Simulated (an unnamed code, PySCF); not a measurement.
Pair of molecules: GeH4O2 (SMILES [OH][GeH2][OH]) (first 7 atoms) with CH4 (SMILES C); geometry from B3LYP-D3(BJ)/def2-TZVP.
(charge 0, multiplicity 1):
```xyz
12

O      1.00359    -0.95433    -0.00969
Ge    -0.47691     0.02249    -0.24237
O     -0.30373     1.59505     0.58344
H      1.78806    -0.53920    -0.38304
H     -0.67766     0.40253    -1.71475
H     -1.57731    -0.84070     0.38618
H     -0.19936     1.50039     1.53633
C      0.38124    -0.11755     3.52916
H      0.55350    -0.65886     4.45810
H      0.85063     0.86416     3.60144
H      0.81379    -0.67141     2.69720
H     -0.69359    -0.00598     3.38229
```

Interaction energies are E(AB) − E(A) − E(B) at the monomers' geometry in the complex; basis-set methods are counterpoise corrected.

Correlated levels freeze the cores. Filled d and f shells under p-block atoms count as core. CBS: X⁻³ extrapolation of the correlation energy, Hartree–Fock from the larger set.

Run with the unnamed code (Gaussian orbitals); PySCF for the dispersion terms. Each number belongs to the level named beside it.

The comparison value is -1.79 kcal/mol (MP2/CBS(aug-cc-pVDZ, aug-cc-pVTZ) + ΔCCSD(T)/aug-cc-pVDZ). It is a level with limits of its own, not the exact answer.

Q: Order these levels by how close they come to the comparison value for the interaction energy, closest first: B3LYP-D4/def2-TZVPPD, BHLYP/def2-TZVPPD, PBE/def2-TZVPPD. Give each level's value less the comparison value.

A: B3LYP-D4/def2-TZVPPD (-0.01 kcal/mol), PBE/def2-TZVPPD (1.03 kcal/mol), BHLYP/def2-TZVPPD (1.35 kcal/mol)

The unnamed code is an electronic-structure program.
